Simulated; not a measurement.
Isolated molecules relaxed with PBE0-D4/def2-TZVP; ΔE leaves out vibrations. CBS: MP2 limit from def2 TZ/QZ plus the TZ coupled-cluster correction, frozen cores. Each species was taken in one conformer, which may not be the lowest.

Consider the ligand exchange at a B–N bond: `BN(B)CC` + `O[SiH](S)Cl` → `BO[SiH](S)Cl` + `BNCC`.

```
       species  HF/CBS(def2) energy (Eh)
     `BN(B)CC`                -184.92123
 `O[SiH](S)Cl`               -1222.83063
`BO[SiH](S)Cl`               -1248.13881
        `BNCC`                -159.62853
```

Work out ΔE.

ΔE = (-1248.13881) + (-159.62853) − (-184.92123) − (-1222.83063) = -0.01548 Eh = -9.7 kcal/mol. CCSD(T)/CBS gives -7.2 kcal/mol.

Largest T1 diagnostic among the species: 0.012.

In def2-TZVPP, CCSD(T) changes the Hartree–Fock value by +2.1 kcal/mol (the triples alone add +0.3 kcal/mol) and MP2 changes it by +2.9 kcal/mol.

Wall-clock times of runs on species here: PBE0-D4/def2-TZVP vibrational analysis (3 runs), 1.8 to 2.9 min each. They ran on 2 to 4 threads of AMD EPYC 7B13 or Arm Neoverse V1 (where recorded). Some shared hosts; development build.
